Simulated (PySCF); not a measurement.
Compound: Pd(PH3)2(C2F4), C2H6F4P2Pd (singlet state).
Bonds: Pd1–P2, Pd1–P6, Pd1–C10, Pd1–C13, C10–F11, C10–F12, C10–C13, C13–F14, C13–F15. Hydrogens: H3, H4, H5 on P2; H7, H8, H9 on P6.

Method: PySCF, PBE0-D3(BJ)/def2-SVP geometry optimisation, gas phase, def2 core potentials past Kr; density fitting, grid level 1; the optimiser is geomeTRIC in internal coordinates, started from a GFN2-xTB structure with every atom displaced at random (about 0.03 Å).

Step 0: E = -35060.2756 eV
```
atom  x, y, z in Å  |  force x, y, z in eV/Å
Pd1     0.0708   -0.1386    0.0858   -0.367   3.322   0.292
P2      2.3252    0.1555   -0.0814    0.383   1.581   0.003
H3      3.1412   -0.8987    0.1454    1.015  -1.463   0.367
H4      3.2502    1.1215    0.5238   -0.739  -0.399  -0.165
H5      2.8182    0.3917   -1.3844   -0.091   0.060  -0.284
P6     -0.9691    2.0992    0.1785    2.473  -1.648   0.292
H7     -0.3717    3.3372    0.3506    0.482   0.817   0.086
H8     -1.9397    2.3124    1.0782   -1.463   0.123   1.577
H9     -1.7210    2.4547   -0.8651   -1.189   0.506  -1.962
C10    -0.3622   -1.9961   -0.0050   -0.949  -0.855  -0.601
F11     0.0442   -2.7335    1.0451   -0.472  -0.180  -0.346
F12     0.0325   -2.5682   -1.1821   -0.519  -0.217   0.678
C13    -1.6393   -1.2163    0.0138    2.964  -1.582   2.776
F14    -2.3542   -1.2534    1.1914    0.120  -0.053  -1.296
F15    -2.3579   -1.1434   -1.0506   -1.649  -0.011  -1.418
```

Step 1: E = -35060.9674 eV
```
atom  x, y, z in Å  |  force x, y, z in eV/Å
Pd1     0.0489   -0.1027    0.0926   -0.523   1.278   0.036
P2      2.3273    0.2217   -0.0854    0.492  -0.041  -0.088
H3      3.2024   -0.8631    0.1626    0.073  -0.116   0.054
H4      3.1667    1.2051    0.5285   -0.223  -0.029   0.037
H5      2.7982    0.4744   -1.4040   -0.081   0.011  -0.026
P6     -0.9005    2.1500    0.1833    0.283  -0.453   0.006
H7     -0.2427    3.3981    0.3554    0.064   0.041   0.001
H8     -1.9056    2.3750    1.1505   -0.098  -0.009   0.141
H9     -1.6742    2.5326   -0.9348   -0.070   0.042  -0.162
C10    -0.3965   -2.0508   -0.0010    0.086  -0.609  -0.583
F11    -0.0326   -2.8228    1.0329   -0.295   0.164   0.059
F12    -0.0444   -2.6786   -1.1491   -0.252   0.173   0.234
C13    -1.6282   -1.2949    0.0158    1.111  -0.538   1.374
F14    -2.3629   -1.3597    1.1532    0.008   0.056  -0.505
F15    -2.3884   -1.2605   -1.0567   -0.575   0.030  -0.579
```

Step 2: E = -35061.0553 eV
```
atom  x, y, z in Å  |  force x, y, z in eV/Å
Pd1     0.0369   -0.0595    0.0901   -0.173   0.578  -0.061
P2      2.3412    0.2194   -0.0947    0.162  -0.222  -0.071
H3      3.2182   -0.8719    0.1752   -0.056   0.083  -0.006
H4      3.1379    1.2142    0.5333   -0.004   0.070   0.061
H5      2.8034    0.4704   -1.4171   -0.016   0.004   0.025
P6     -0.8966    2.1408    0.1838   -0.024  -0.205  -0.021
H7     -0.2281    3.3891    0.3561   -0.005  -0.051  -0.003
H8     -1.9006    2.3569    1.1709    0.065   0.004  -0.063
H9     -1.6764    2.5282   -0.9439    0.053  -0.007   0.081
C10    -0.3877   -2.0490   -0.0064   -0.015  -0.076  -0.325
F11    -0.0686   -2.7948    1.0568    0.085  -0.130  -0.145
F12    -0.0746   -2.6607   -1.1637    0.098  -0.167   0.295
C13    -1.6030   -1.3065    0.0223   -0.010   0.073   0.502
F14    -2.3500   -1.3703    1.1366   -0.059   0.002  -0.040
F15    -2.3848   -1.2824   -1.0553   -0.101   0.044  -0.228
```

**Question.** Estimate the geometry and energy of step 3. (The exact step hangs on the optimiser's Hessian estimate; all steps are aligned on step 2, rigid shifts and turns removed.)

**Answer.** E = -35061.0753 eV, largest force 0.287 eV/Å
```
atom  x, y, z in Å  |  force x, y, z in eV/Å
Pd1     0.0252   -0.0206    0.0830   -0.008  -0.040  -0.101
P2      2.3468    0.2141   -0.1024   -0.007  -0.097  -0.002
H3      3.2156   -0.8773    0.1868   -0.051   0.074  -0.012
H4      3.1240    1.2183    0.5373    0.029   0.026   0.014
H5      2.8129    0.4598   -1.4230    0.023   0.004   0.020
P6     -0.9010    2.1289    0.1818   -0.100  -0.005  -0.007
H7     -0.2256    3.3726    0.3545   -0.007  -0.028   0.000
H8     -1.8959    2.3431    1.1784    0.055   0.017  -0.068
H9     -1.6849    2.5235   -0.9404    0.044  -0.004   0.082
C10    -0.3840   -2.0354   -0.0126    0.039  -0.230  -0.131
F11    -0.0561   -2.7999    1.0325    0.040   0.062   0.277
F12    -0.0627   -2.6823   -1.1405   -0.004   0.084  -0.186
C13    -1.6012   -1.2950    0.0289   -0.179   0.152   0.033
F14    -2.3543   -1.3576    1.1339   -0.013  -0.041   0.096
F15    -2.3916   -1.2684   -1.0542    0.139   0.026  -0.015
```

The energy changes by -0.0201 eV. The first-order estimate −F·Δx gives -0.0539 eV and the mean of the old and new forces, exact on a quadratic surface, -0.0194 eV. The step makes an angle of 50° with the force vector and moves no atom by more than 0.041 Å.

The cost below is that of the whole optimisation. Time: 4.2 min wall; peak memory 0.86 GiB. Hardware: an Intel Xeon 6975P-C with one thread, shared host with 192 logical CPUs at a one-minute load of 38.
